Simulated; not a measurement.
A set of 12 reactions (ligand exchange), with CCSD(T)/CBS values in kJ/mol:

```tsv
reaction	ΔE
`CO[SiH2][SiH2]O` + `N[Si](O)(F)F` → `O[SiH2]N[Si](O)(F)F` + `CO[SiH3]`	-91.3
`B[SiH]([SiH3])O[SiH3]` + `CO[SiH2]N` → `BN[SiH2]OC` + `[SiH3]O[SiH2][SiH3]`	-151.8
`C=C[Si](F)(F)[SiH3]` + HBr → `F[Si](F)([SiH3])Br` + `C=C`	-93.5
`CC(=O)OBF` + `N=CO` → `O/C=N/BF` + `CC(=O)O`	25.9
`B[NH][GeH3]` + `C=N` → `C=[N][GeH3]` + `BN`	2.3
`C[CH]([AlH2])CCl` + `N=C[SeH]` → `[AlH2]/[N]=C\[SeH]` + `CCCCl`	-117.7
`FC[O][SnH3]` + `O=CO` → `O=C[O][SnH3]` + `OCF`	-24.1
`[SiH3]CC[SiH3]` + `[OH][Ga]([F])[F]` → `[F][Ga]([F])[O][SiH3]` + `CC[SiH3]`	-104.2
`BCB(C)C` + `O[SiH3]` → `CB(C)O[SiH3]` + `BC`	-118.1
`CO[SiH2]S[SiH](F)F` + CH₃SH → `CO[SiH2]SC` + `F[SiH](F)S`	2.8
`CB(O)[SiH2][SiH3]` + CH₃OH → `COB(C)O` + `[SiH3][SiH3]`	-152.9
`O[SiH2]CC[SiH3]` + `[SiH3][SeH]` → `O[SiH2][Se][SiH3]` + `CC[SiH3]`	-82.1
```

Gas-phase electronic energies from the program, PBE0-D4/def2-TZVP geometries. CCSD(T)/CBS adds triple-zeta CCSD(T) − MP2 to the extrapolated MP2 energy (def2 sets, frozen cores). This one scheme is used for every species. Double bonds are as drawn, so ΔE can hold a change between cis and trans. Functionals use def2-TZVPP. Elements past krypton have def2 core potentials. For Br, Ga, Ge, Se, Sn outer-core shells are correlated without core-valence functions, which leaves a few kJ/mol of doubt a bond. Scalar relativity is left out up to krypton. One conformer a species, not always the lowest.

(1) Give the mean, mean absolute and largest difference (level minus CCSD(T)/CBS, kJ/mol) for: PBE-D4, PBE0-D4, B2PLYP, PBE, r2SCAN, PBE0, HF/def2-TZVPP, SCS-MP2/def2-TZVPP, CCSD/def2-TZVPP, HF/def2-QZVPP, MP2/def2-QZVPP, HF/CBS(def2), MP2/CBS(def2), CCSD/CBS(def2). (Best estimate.)

The largest T1 diagnostic in the set is 0.017, for `O=C[O][SnH3]` (customary mark 0.02).

CCSD(T)/CBS is a level of theory with its own doubt, and the functionals carry their triple-zeta basis error, so these figures describe this set and don't rank the functionals.

## Answers

(1) Computed: 
| level | mean | mean absolute | largest |
| --- | --- | --- | --- |
| PBE-D4 | 3.9 | 8.5 | 19.9 |
| PBE0-D4 | 2.2 | 5.0 | 12.8 |
| B2PLYP | -3.5 | 4.2 | -10.5 |
| PBE | 3.1 | 8.6 | 23.8 |
| r2SCAN | -1.5 | 3.3 | -10.6 |
| PBE0 | 1.3 | 5.3 | 16.1 |
| HF/def2-TZVPP | -8.4 | 10.4 | -28.4 |
| SCS-MP2/def2-TZVPP | -3.0 | 3.9 | -8.9 |
| CCSD/def2-TZVPP | -0.4 | 3.2 | -6.1 |
| HF/def2-QZVPP | -8.6 | 10.8 | -30.1 |
| MP2/def2-QZVPP | -2.9 | 3.3 | -8.3 |
| HF/CBS(def2) | -8.6 | 10.8 | -30.4 |
| MP2/CBS(def2) | -2.9 | 3.4 | -7.1 |
| CCSD/CBS(def2) | -0.7 | 1.3 | -3.8 |

Wall-clock times of runs on species here (2 to 15 atoms): PBE-D4/def2-TZVPP single point (47 runs), 0.4 to 10 s each on 2 to 4 threads, plus one NVIDIA H100 GPU for 6 of the runs; MP2/def2-QZVPP single point (37 runs), 3.7 to 50 s each on 2 to 4 threads, plus one NVIDIA H100 GPU for 6 of the runs; PBE0-D4/def2-TZVP relaxation (46 runs), 2.5 s to 5 min each on 2 to 4 threads, plus one NVIDIA H100 GPU for 7 of the runs; PBE0-D4/def2-TZVP vibrational analysis (35 runs), 3.5 s to 5.7 min each on 2 to 4 threads, plus one NVIDIA H100 GPU for 2 of the runs. They ran on various AMD EPYC, Arm Neoverse and Intel Xeon processors (where recorded). Some hosts and some GPUs were shared with other jobs. The program was a development build.
